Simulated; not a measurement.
Calculated with an electronic-structure code (gas phase, PBE0-D4/def2-TZVP geometries, no zero-point term in ΔE). CBS: MP2 limit from def2 TZ/QZ plus the TZ coupled-cluster correction, frozen cores. Double bonds are as drawn, so ΔE can hold a change between cis and trans. Functionals use def2-TZVPP. B3LYP here is the variant with VWN-RPA as its local correlation; programs differ in this. Each species was taken in one conformer, which may not be the lowest.

`O/C([SiH3])=C\Cl` + `C[SiH2]C(O)O` → `OC(O)[SiH2][SiH3]` + `C/C(O)=C/Cl`  (formal exchange of groups at the Si–C bond)

`O/C([SiH3])=C\Cl`:

```xyz
10

O    -0.088    1.706    0.053
C     0.063    0.370    0.169
Si   -0.612   -0.648   -1.254
C     0.649   -0.223    1.212
Cl    1.274    0.710    2.527
H     0.294    2.128    0.837
H    -0.350   -2.075   -0.939
H     0.069   -0.266   -2.516
H    -2.071   -0.412   -1.396
H     0.771   -1.290    1.307
```

`C[SiH2]C(O)O`:

Z-matrix (Å, degrees):
```
C
Si 1 1.867
H 1 1.093 2 110.9
H 1 1.092 2 111.1 3 120.1
H 1 1.092 2 110.3 3 -119.8
C 2 1.910 1 109.3 3 65.3
H 2 1.487 1 111.2 3 -57.0
H 2 1.492 1 110.5 3 -178.5
O 6 1.413 2 111.4 1 63.2
O 6 1.403 2 108.3 1 -173.4
H 6 1.099 2 110.7 1 -51.7
H 9 0.963 6 107.7 2 58.1
H 10 0.964 6 108.2 2 176.7
```

`OC(O)[SiH2][SiH3]`:

```xyz
13

O     0.799   -1.761   -0.056
C    -0.169   -1.085    0.713
O    -0.072   -1.397    2.076
Si   -0.020    0.818    0.536
Si   -0.247    1.395   -1.720
H     1.670   -1.467    0.234
H    -1.125   -1.430    0.298
H    -0.226   -2.342    2.181
H     1.338    1.192    1.024
H    -1.046    1.505    1.366
H    -0.264    2.875   -1.875
H    -1.521    0.850   -2.262
H     0.883    0.846   -2.515
```

`C/C(O)=C/Cl`:

```xyz
10

C     1.264   -0.144    0.423
C    -0.189   -0.027    0.146
O    -0.953   -0.252    1.231
C    -0.683    0.271   -1.056
Cl   -2.389    0.391   -1.304
H     1.495   -1.145    0.796
H     1.558    0.571    1.195
H     1.850    0.043   -0.476
H    -1.881   -0.158    0.972
H    -0.073    0.451   -1.926
```

```csv
level,ΔE (kJ/mol),difference from CCSD(T)/CBS
PBE-D4,6.2,-12.2
r2SCAN-D4,13.4,-5.0
PBE0-D4,6.4,-12.0
B3LYP-D4,16.4,-2.0
ωB97X-V,13.2,-5.2
ωB97M-V,21.2,2.8
B2PLYP,19.3,0.9
PBE,5.9,-12.5
r2SCAN,13.4,-5.0
PBE0,6.2,-12.2
B3LYP,15.8,-2.6
HF/def2-TZVPP,16.8,-1.6
MP2/def2-TZVPP,23.8,5.4
SCS-MP2/def2-TZVPP,23.3,4.9
CCSD/def2-TZVPP,16.3,-2.1
CCSD(T)/def2-TZVPP,16.7,-1.7
HF/def2-QZVPP,17.7,-0.7
MP2/def2-QZVPP,25.1,6.7
SCS-MP2/def2-QZVPP,24.5,6.1
HF/CBS(def2),17.8,-0.6
MP2/CBS(def2),25.5,7.1
CCSD/CBS(def2),17.9,-0.5
CCSD(T)/CBS,18.4,0
```

Largest T1 diagnostic among the species: 0.013.

CCSD(T)/CBS has its own doubt, a few kJ/mol and more with outer-core shells, so smaller differences from it don't rank the levels.

Wall-clock times of runs on species here (10 to 13 atoms): PBE-D4/def2-TZVPP single point (4 runs), 1.4 to 3.5 s each; r2SCAN-D4/def2-TZVPP single point (4 runs), 2.2 to 6.5 s each; B97M-V/def2-TZVPP single point, 4.4 s; wB97M-V/def2-TZVPP single point (4 runs), 4.2 to 17 s each; MP2/def2-QZVPP single point (4 runs), 9 to 41 s each; PBE0-D4/def2-TZVP vibrational analysis, 89 s. They ran on 4 threads of various AMD EPYC, Arm Neoverse and Intel Xeon processors. The hosts were shared, so the times are rough. The program was a development build.
